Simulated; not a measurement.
All-electron atom: Ra I in [Rn] 7s2 (the NIST ground configuration). All-electron calculation, non-relativistic Kohn-Sham, LDA (Slater exchange, Perdew-Wang correlation), spin-polarised, spherical densities, point nucleus; relativity is left out, which matters for an element this heavy. Program: a radial shooting solver on a logarithmic mesh with Libxc functionals.

Local quantities along the radius. ELF = 1/(1 + alpha^2) is the electron localisation function; alpha = (tau - tau_W)/tau_unif compares the Pauli kinetic energy density with that of the uniform gas (summed over spins).

r (bohr),ELF,alpha
0.001509,0.999,0.02848
0.002095,0.999,0.03272
0.002908,0.998,0.03971
0.004037,0.997,0.05198
0.005604,0.994,0.07551
0.007718,0.985,0.1243
0.01071,0.943,0.2456
0.01487,0.758,0.5653
0.02065,0.411,1.197
0.02866,0.364,1.321
0.03947,0.616,0.7888
0.05479,0.696,0.6610
0.07606,0.447,1.113
0.1056,0.464,1.075
0.1454,0.681,0.6837
0.2019,0.386,1.261
0.2802,0.510,0.9809
0.389,0.716,0.6299
0.54,0.310,1.494
0.7436,0.576,0.8577
1.032,0.615,0.7908
1.433,0.291,1.562
1.989,0.714,0.6331
2.762,0.480,1.041
3.803,0.127,2.623
5.279,0.833,0.4474
7.329,0.998,0.03907
10.17,1.000,0.003566
14.12,1.000,0.0002561

On this mesh the ELF has minima near r = 0.024, 0.089, 0.24, 0.54, 1.4, 3.8 bohr, which separate the shells, and maxima near 0.047 (0.70), 0.15 (0.68), 0.39 (0.72), 0.88 (0.71), 2.3 (0.73).

Timing: the calculation behind this took 0.27 s of wall time on one thread of Arm Neoverse V2. The host was shared with other jobs, which can slow a run.
